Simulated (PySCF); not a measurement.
Bond curve of PaS

Set-up: basis Pa ANO-RCC-VDZP, S ANO-RCC-VDZP; spin-free X2C with a Gaussian nucleus; PySCF 2.14. Energies in eV from Pa (5f2 6d1 7s2) + S in their ground configurations at the same level. State: quartet, about 1.8 electrons in the 5f shell (Mulliken), real f orbitals that mix terms.

All columns are PBE0. A positive dipole means Pa(−)S(+).

| R (Å) | E (eV) | μ (D) | Mulliken charge on Pa (basis-dependent) | HOMO (eV) | LUMO (eV) | Mayer bond order | ⟨S²⟩ |
| --- | --- | --- | --- | --- | --- | --- | --- |
| 2.138 | -5.307 | -3.86 | 0.30 | -3.92 | -2.02 | 2.64 | 3.76 |
| 2.233 | -5.855 | -4.67 | 0.36 | -4.15 | -2.11 | 2.53 | 3.76 |
| 2.305 | -6.051 | -5.26 | 0.40 | -4.34 | -2.18 | 2.46 | 3.76 |
| 2.376 | -6.104 | -5.83 | 0.43 | -4.53 | -2.26 | 2.40 | 3.76 |
| 2.447 | -6.047 | -6.37 | 0.47 | -4.71 | -2.34 | 2.35 | 3.77 |
| 2.542 | -5.842 | -7.06 | 0.51 | -4.93 | -2.45 | 2.28 | 3.77 |
| 2.661 | -5.444 | -7.84 | 0.55 | -5.03 | -2.59 | 2.22 | 3.78 |
| 2.804 | -4.848 | -8.68 | 0.59 | -5.15 | -2.75 | 2.15 | 3.79 |

A fit through these points gives, at Re = 2.372 Å, μ = -5.80 D and dμ/dR = -7.83 D/Å; the reduced mass is 28.09 u.

Problem. How strong is the fundamental in the double-harmonic approximation, I = 42.26·(dμ/dR)²/μred km/mol?

Solution. I = 42.26·(-7.83)²/28.09 = 92.2 km/mol at PBE0.

Spin–orbit coupling is left out, which matters for elements this heavy, above all for dissociation energies. The state is the lowest single determinant that the PBE0 search found; with open d or f shells the true ground state can be another one.
